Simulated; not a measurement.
All-electron atom: Cf in [Xe] 4f14 5d10 5f11 6s1 6p6 7s2 (not the ground configuration). Method: scalar-relativistic Kohn-Sham, XLYP, spin-polarised, spherical densities, finite nucleus; open shells are filled with parallel spins first (spin-orbit coupling, left out, can overturn this in heavy ions); Fermi nuclear charge, rms radius 5.84 fm (estimated from 0.836 A^(1/3) + 0.57 fm); computed with a radial shooting solver on a logarithmic mesh with Libxc functionals.

Unscreened Slater integrals over Kohn-Sham orbitals (hartree). They are taken over the spin-up orbitals.

\begin{tabular}{lr}
integral & value \\ \hline
F0(7s,7s) & 0.23226 \\
F0(7s,5f) & 0.29747 \\
G3(7s,5f) & 0.015913 \\
F0(7s,6p) & 0.28994 \\
G1(7s,6p) & 0.027062 \\
F0(7s,6s) & 0.29598 \\
G0(7s,6s) & 0.0096334 \\
F0(5f,5f) & 0.76786 \\
F2(5f,5f) & 0.37390 \\
F4(5f,5f) & 0.24202 \\
F6(5f,5f) & 0.17699 \\
F0(5f,6p) & 0.61355 \\
F2(5f,6p) & 0.26894 \\
G2(5f,6p) & 0.18060 \\
G4(5f,6p) & 0.13171 \\
F0(5f,6s) & 0.71708 \\
G3(5f,6s) & 0.22503 \\
F0(6p,6p) & 0.54578 \\
F2(6p,6p) & 0.29677 \\
F0(6p,6s) & 0.60272 \\
G1(6p,6s) & 0.36630 \\
F0(6s,6s) & 0.69078 \\
\end{tabular}

Derived for the open shells (J is the average intra-shell exchange parameter used in DFT+U). 5f: F4/F2 = 0.647, F6/F2 = 0.473, J = (286 F2 + 195 F4 + 250 F6)/6435 = 0.03083 hartree.

Timing: the calculation behind this needed 0.38 s (wall time) on one thread of Arm Neoverse V2. The host was shared with other jobs.
